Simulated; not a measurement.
Reactions of C2H4F2O2 (`OC(O)(F)CF`).

Computed with an electronic-structure code on PBE0-D4/def2-TZVP structures; ΔE is electronic, products minus reactants. CCSD(T)/CBS is the MP2 limit (def2-TZVPP, def2-QZVPP) plus CCSD(T) − MP2 in def2-TZVPP, frozen cores. This one scheme is used for every species, atoms too. Functionals use def2-TZVPP. Open shells (•) are unrestricted, without spin–orbit coupling. Spin–orbit coupling would lower the free atoms: a little for C, F, O. Each species was taken in one conformer, which may not be the lowest.

| reaction | CCSD(T)/CBS(def2) (kJ/mol) |
| --- | --- |
| `OC(O)(F)CF` + H₂ → `OC(O)CF` + H–F | ? |
| `OC(O)(F)CF` + SiH₄ → `OC(F)([SiH3])CF` + H₂O | 6 |
| `OC(O)(F)CF` → `OCC(O)(F)F` | -1 |
| `OC(O)(F)CF` → 2 C• + 2 F• + 4 H• + 2 O• | 3972 |
| `OC(O)(F)CF` → `COC(O)(F)F` | ? |
| `OC(O)(F)CF` + H₂ → `OC(F)CF` + H₂O | ? |
| `OC(O)(F)CF` + H₂ → `CC(O)(O)F` + H–F | -115 |
| `OC(O)(F)CF` + H₂O → `OC(O)(O)F` + `CF` | 19 |
| `OC(O)(F)CF` + `OCF` → `OC(F)CF` + `OC(O)F` | 6 |
| `OC(O)(F)CF` + HCl → `OC(O)(F)Cl` + `CF` | 56 |

(1) Fill in the missing values. (Best estimate.)

Largest T1 diagnostic: 0.012, for `OC(F)([SiH3])CF`.

Answers

(1) Computed: `OC(O)(F)CF` + H₂ → `OC(O)CF` + H–F: -43.6 kJ/mol; `OC(O)(F)CF` → `COC(O)(F)F`: +4.6 kJ/mol; `OC(O)(F)CF` + H₂ → `OC(F)CF` + H₂O: -43.7 kJ/mol.

Wall times of runs on species here (2 to 12 atoms): PBE0-D4/def2-TZVPP single point (17 runs), 0.05 to 3.6 s each; CCSD(T)/def2-TZVPP single point (17 runs), 0.1 s to 6.1 min each. They ran on 2 to 4 threads of various AMD EPYC, Arm Neoverse and Intel Xeon processors (where recorded). Some hosts were shared with other jobs. The program was a development build.
